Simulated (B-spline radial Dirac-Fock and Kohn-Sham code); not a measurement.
**Energy-loss ionisation edge N3 (4p3/2) of Ir**

System: atomic iridium, [Xe] 4f14 5d7 6s2. Method: the first Born approximation with generalised oscillator strengths from a Dirac-Hartree-Slater potential (longitudinal and transverse terms; continuum final states only, so no white lines or fine structure). Computed with an atomic code on a B-spline grid. The edge is taken at 495.8 eV (tabulated value).

Input file task.json (cfg lists n, l and occupation; rrms is the nuclear radius in fm):

```json
{"items": [{
  "Z": 77,
  "q": 0,
  "cfg": [[1, 0, 2], [2, 0, 2], [2, 1, 6], [3, 0, 2], [3, 1, 6], [3, 2, 10], [4, 0, 2], [4, 1, 6], [4, 2, 10], [4, 3, 14], [5, 0, 2], [5, 1, 6], [5, 2, 7], [6, 0, 2]],
  "A": 193,
  "rrms": 5.4032,
  "do": "eels",
  "beams": [[60, 5], [60, 10], [60, 20], [60, 50], [80, 5], [80, 10], [100, 5], [120, 10], [200, 20], [200, 50], [200, 100], [300, 10], [300, 20], [300, 100]],
  "edges": {"N3": 495.8}
}]}
```

Run with: `python xray2_run.py task.json out`

Edge shape dσ/dE in barn per eV:

```
E − edge (eV)  60 kV, 50 mrad  80 kV, 5 mrad  300 kV, 10 mrad
            1            22.8           4.17             7.25
            3            23.1           4.35             7.50
            6            23.3           4.51             7.73
           10            23.3           4.63             7.91
           15            23.2           4.67             8.00
           20            23.0           4.64             7.98
           30            22.3           4.46             7.77
           40            21.4           4.22             7.48
           50            20.6           3.98             7.19
           65            19.6           3.67             6.80
           80            18.7           3.40             6.46
          100            17.7           3.08             6.06
          125            16.6           2.73             5.58
          150            15.6           2.42             5.15
          200            13.8           1.91             4.41
          250            12.1           1.52             3.77
          300            10.6           1.22             3.24
```

For the first setting the maximum lies 10 eV above the edge. The intensity 300 eV above the edge is 45 % of the maximum.
